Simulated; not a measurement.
One change: `C[Si](O)(F)F` becomes `C[Si](O)(F)[TeH]`.

PBE0-D4/def2-TZVP geometries, multiplicity 1. Each molecule was computed in one conformer, which needn't be the lowest.

Elements past krypton have def2 core potentials.  Spin–orbit coupling is left out; it splits and shifts lone-pair levels of the heavy atoms by tenths of an eV.

| property | `C[Si](O)(F)F` |
| --- | --- |
| LUMO energy (ωB97M-V/def2-TZVPP) / eV | 2.12 |
| size of the dipole moment (B3LYP/def2-TZVPP) / D | 1.09 |
| HOMO–LUMO gap (PBE0/def2-TZVPP) / eV | 10.70 |
| LUMO energy (PBE/def2-TZVPP) / eV | -0.20 |
| HOMO energy (PBE/def2-TZVPP) / eV | -8.18 |
| LUMO energy (PBE0/def2-TZVPP) / eV | 0.68 |

(1) Give the same properties after the change, and the shifts. (Best estimate.)

Answers

(1) The program gave:
```
                                        property  `C[Si](O)(F)[TeH]`  shift
           LUMO energy (ωB97M-V/def2-TZVPP) / eV                1.22  -0.90
size of the dipole moment (B3LYP/def2-TZVPP) / D                0.72  -0.37
            HOMO–LUMO gap (PBE0/def2-TZVPP) / eV                6.02  -4.68
               LUMO energy (PBE/def2-TZVPP) / eV               -1.42  -1.22
               HOMO energy (PBE/def2-TZVPP) / eV               -5.57   2.61
              LUMO energy (PBE0/def2-TZVPP) / eV               -0.61  -1.29
```

With PBE0 the HOMO rises by 3.40 eV and the LUMO falls by 1.29 eV, so the gap narrows by about 4.69 eV. PBE moves the HOMO by 2.61 eV and ωB97M-V by 3.66 eV. Dipoles are sizes alone; their direction can turn.

B3LYP here is the variant with VWN-RPA as its local correlation; programs differ in this.

Positive LUMOs are unbound, so they and the gaps depend on the basis.

Wall-clock times of runs on species here (9 to 10 atoms): PBE0-D4/def2-TZVPP single point (2 runs), 2 to 2.5 s each; B97M-V/def2-TZVPP single point, 4.4 s; wB97M-V/def2-TZVPP single point (2 runs), 6.5 to 8 s each; PBE0-D4/def2-TZVP relaxation (2 runs), 17 to 35 s each; PBE0-D4/def2-TZVP vibrational analysis, 72 s. They ran on 4 threads of AMD EPYC 7B13 or AMD EPYC 9R14. The hosts were shared, and the program was a development build.
